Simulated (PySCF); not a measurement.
A GIAO shielding run with PySCF 2.14.0 with density-fitted response routines (density fitting, non-relativistic, gas phase) on SMILES O[B](O)[GeH]1[CH2]CCC[CH2]1, C5H13BGeO2:

```
$ OMP_NUM_THREADS=1 python probes_run.py task.json out

{"job": {"kind": "nmr", "xc": "PBE0", "basis": "pcSseg-1"}, "charge": 0, "multiplicity": 1}
O      1.738502    -0.010056    -1.967851
B      2.293270    -0.089165    -0.721971
O      3.629421    -0.234359    -0.506809
Ge     0.988682     0.017754     0.890029
C     -0.219214     1.564518     0.695193
C     -1.230589     1.307745    -0.423343
C     -2.074463     0.046365    -0.232420
C     -1.299012    -1.270505    -0.299532
C     -0.301205    -1.473068     0.842243
H      2.362945    -0.063209    -2.702302
H      4.170558    -0.274479    -1.305008
H      1.728451     0.063543     2.247150
H      0.353705     2.485761     0.504987
H     -0.741586     1.708968     1.656751
H     -0.698716     1.233037    -1.388803
H     -1.907456     2.175581    -0.515754
H     -2.603871     0.106293     0.737366
H     -2.861338     0.029756    -1.004673
H     -0.766105    -1.316426    -1.266881
H     -2.020430    -2.106476    -0.311745
H     -0.828974    -1.495130     1.811847
H      0.220429    -2.437996     0.744072
```

Hardware: 1 thread of an Arm Neoverse V1, shared host. The job also computes population analyses, field gradients, ring-centre shieldings.

Problem. How large is the calculation?

Solution. 96 electrons, 242 basis functions and 1323 auxiliary functions.

Problem. How long does it take, and how much memory does it need?

Solution. 56 s of wall time, with 12 SCF cycles and 4 response iterations; peak memory 1.3 GiB. Times on a shared host scatter by some tens of per cent.

Problem. And these other runs on the same molecule and hardware: GIAO shielding at KT2/pcSseg-1?

Solution. KT2/pcSseg-1: 242 functions, 73 s.
